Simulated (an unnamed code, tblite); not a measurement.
Spin states of Mn(C5H4F)2 (C10H8F2Mn), formally d⁵, each relaxed with r2SCAN-D4/def2-SVP in the unnamed code. Electronic energies in the gas phase.

The xTB rows come from tblite. HSE06 is defined as in plane-wave codes, on full-range PBE exchange.

Doublet geometry (C2 within 0.1 Å):

```xyz
21

Mn   -0.014    0.010    0.006
C     0.496    0.475   -2.049
F     0.636   -0.410   -3.036
C    -0.732    1.075   -1.678
C    -0.444    1.936   -0.564
C     0.955    1.811   -0.254
C     1.535    0.874   -1.175
H    -1.687    0.926   -2.182
H    -1.157    2.600   -0.073
H     1.496    2.362    0.517
H     2.574    0.548   -1.231
C     0.741   -1.422    1.446
F     2.025   -1.630    1.739
C    -0.077   -0.446    2.068
C    -1.369   -0.543    1.445
C    -1.297   -1.553    0.425
C     0.035   -2.086    0.415
H     0.226    0.206    2.887
H    -2.258    0.022    1.732
H    -2.120   -1.889   -0.208
H     0.438   -2.867   -0.230
```

Quartet geometry (C2 within 0.1 Å):

```xyz
21

Mn   -0.174    0.360    0.221
C    -1.245   -1.697   -0.128
F    -0.721   -2.892    0.141
C    -1.848   -0.851    0.863
C    -2.289    0.326    0.169
C    -1.792    0.251   -1.175
C    -1.181   -1.047   -1.361
H    -2.064   -1.141    1.891
H    -2.871    1.142    0.598
H    -1.978    0.976   -1.969
H    -0.691   -1.420   -2.260
C     1.949    0.240   -0.769
F     2.193   -0.155   -2.018
C     1.505    1.562   -0.425
C     1.370    1.577    1.004
C     1.557    0.235    1.475
C     1.968   -0.584    0.355
H     1.454    2.407   -1.111
H     1.137    2.450    1.616
H     1.548   -0.087    2.517
H     2.173   -1.655    0.365
```

Sextet geometry (C2 within 0.1 Å):

```tsv
atom	x (Å)	y (Å)	z (Å)
Mn1	-0.2132	0.0567	0.6380
C2	0.1348	1.7683	-1.1573
F3	-0.2438	1.5899	-2.4273
C4	-0.6976	2.2803	-0.1364
C5	0.0819	2.2609	1.0683
C6	1.3699	1.7240	0.7545
C7	1.3970	1.4016	-0.6365
H8	-1.7161	2.6493	-0.2612
H9	-0.2225	2.6770	2.0307
H10	2.2065	1.6227	1.4486
H11	2.2110	0.9431	-1.1985
C12	0.4723	-1.9269	-0.7347
F13	1.5231	-1.9233	-1.5616
C14	0.5374	-2.2326	0.6435
C15	-0.7926	-2.0714	1.1564
C16	-1.6369	-1.6580	0.0782
C17	-0.8406	-1.5532	-1.1028
H18	1.4235	-2.5592	1.1888
H19	-1.1196	-2.3187	2.1683
H20	-2.7156	-1.4995	0.1357
H21	-1.1588	-1.2310	-2.0945
```

Run but left out: HF/STO-3G, MP2/def2-TZVP (doublet: ⟨S²⟩ 0.93 to 1.92, where a pure state has 0.75); HF/def2-TZVP (quartet: ⟨S²⟩ 4.10, where a pure state has 3.75).

Only these spin states were relaxed.

| level | quartet − doublet (kcal/mol) | sextet − doublet (kcal/mol) | lowest of these |
| --- | --- | --- | --- |
| GFN1-xTB | 36.8 | 66.3 | doublet |
| GFN2-xTB | 24.9 | 50.1 | doublet |
| PBE-D4/def2-TZVP | 22.3 | 22.3 | doublet |
| r2SCAN-D4/def2-TZVP | 15.8 | 5.3 | doublet |
| PBE0-D4/def2-TZVP | 11.7 | -7.3 | sextet |
| HSE06-D4/def2-TZVP | 11.3 | -7.9 | sextet |

```
  state  donor atoms  mean metal–ligand distance (Å)  range (Å)  Mulliken spin on the metal (PBE0)
doublet           10                           2.107  2.05–2.17                               1.16
quartet           10                           2.222  2.12–2.35                               3.10
 sextet           10                           2.386  2.27–2.51                               4.75
```

⟨S²⟩ at PBE0-D4/def2-TZVP: doublet 0.76 (pure 0.75), quartet 3.83 (pure 3.75), sextet 8.77 (pure 8.75).

Change of the sextet − doublet gap on mixing in exact exchange, in kcal/mol: PBE to PBE0 (25 % exact exchange) -29.6.

The xTB methods have no term that favours high spin, so they put low spin too low.

Cost: timed runs behind this (inputs of 21 atoms), wall time on Arm Neoverse N1. For example: PBE-D4/def2-TZVP single point in the unnamed code (3 runs), 22 to 26 s each on 8 threads; r2SCAN-D4/def2-TZVP single point in the unnamed code (3 runs), 45 to 51 s each on 8 threads; PBE0-D4/def2-TZVP single point in the unnamed code (3 runs), 68 s to 2.6 min each on 8 threads; r2SCAN-D4/def2-SVP relaxation in the unnamed code (3 runs), 2.3 to 13 min each on 8 threads. The times give a sense of scale, and aren't a controlled comparison. The hosts were shared, so the times are rough. The unnamed code was a development build.
